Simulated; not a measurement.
One change: `C[SiH2]C(F)Cl` becomes `F[SiH2]C(F)Cl`.

PBE0-D4/def2-TZVP geometries, multiplicity 1. Each molecule was computed in one conformer, which needn't be the lowest.

| property | `C[SiH2]C(F)Cl` |
| --- | --- |
| HOMO energy (PBE0/def2-TZVPP) / eV | -8.18 |
| HOMO energy (B3LYP/def2-TZVPP) / eV | -7.96 |
| HOMO–LUMO gap (PBE0/def2-TZVPP) / eV | 8.35 |
| HOMO–LUMO gap (B3LYP/def2-TZVPP) / eV | 7.87 |
| size of the dipole moment (ωB97M-V/def2-TZVPP) / D | 1.61 |
| LUMO energy (PBE/def2-TZVPP) / eV | -0.80 |

(1) Give the same properties after the change, and the shifts. (An estimate is asked.)

Results:

(1) Computed: 
```tsv
property	`F[SiH2]C(F)Cl`	shift
HOMO energy (PBE0/def2-TZVPP) / eV	-8.49	-0.31
HOMO energy (B3LYP/def2-TZVPP) / eV	-8.27	-0.31
HOMO–LUMO gap (PBE0/def2-TZVPP) / eV	8.07	-0.28
HOMO–LUMO gap (B3LYP/def2-TZVPP) / eV	7.61	-0.26
size of the dipole moment (ωB97M-V/def2-TZVPP) / D	1.26	-0.35
LUMO energy (PBE/def2-TZVPP) / eV	-1.35	-0.55
```

With PBE0 the HOMO falls by 0.31 eV and the LUMO falls by 0.59 eV, so the gap narrows by about 0.28 eV. PBE moves the HOMO by -0.28 eV and ωB97M-V by -0.30 eV. Dipoles are sizes alone; their direction can turn.

B3LYP here is the variant with VWN-RPA as its local correlation; programs differ in this.

Positive LUMOs are unbound, so they and the gaps depend on the basis.

Wall times of runs on species here (8 to 11 atoms): PBE0-D4/def2-TZVPP single point (2 runs), 2.5 to 2.6 s each; B97M-V/def2-TZVPP single point, 7.5 s; PBE0-D4/def2-TZVP relaxation (2 runs), 21 to 24 s each; PBE0-D4/def2-TZVP vibrational analysis, 92 s. They ran on 4 threads of Arm Neoverse V1 or Arm Neoverse V2 (where recorded). Some hosts were shared with other jobs. The program was a development build.
